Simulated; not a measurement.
Values are calculated unless marked as measured or tabulated.
Ionisation of neutral curium, [Rn] 5f7 6d1 7s2, to [Rn] 5f7 7s2 as the strength of local exchange is varied. Level of theory: scalar-relativistic Kohn-Sham, Slater X-alpha exchange (alpha = 2/3 is LDA exchange), no correlation, spin-polarised, spherical densities, finite nucleus; open shells are filled with parallel spins first (spin-orbit coupling, left out, can overturn this in heavy ions); Fermi nuclear charge, rms radius 5.8153 fm (a radial shooting solver on a logarithmic mesh with Libxc functionals).

| alpha | E(Cm) (hartree) | exchange (hartree) | IE (eV) | -e of the level emptied (eV) | <r> of it (bohr) |
|---|---|---|---|---|---|
| 0.644 | -31157.4816 | -467.8710 | 4.754 | 1.670 (6d) | 3.154 |
| 0.667 | -31174.3425 | -484.8562 | 4.953 | 1.833 (6d) | 3.106 |
| 0.795 | -31268.3524 | -579.7251 | 6.123 | 2.819 (6d) | 2.886 |
| 0.862 | -31317.6788 | -629.6144 | 6.775 | 3.385 (6d) | 2.793 |
| 0.939 | -31374.4674 | -687.1459 | 7.558 | 4.076 (6d) | 2.699 |

NIST Atomic Spectra Database: 5.992 eV (measured). The Delta-SCF value meets it near alpha = 0.78. Open shells are spherical and high-spin; term and fine-structure splittings are not resolved. Spin-orbit splitting is averaged out at the scalar-relativistic level.

Timing: 10 timed runs behind this took 0.34 to 0.37 s of wall time each (median 0.36 s), on one thread (processor not recorded).
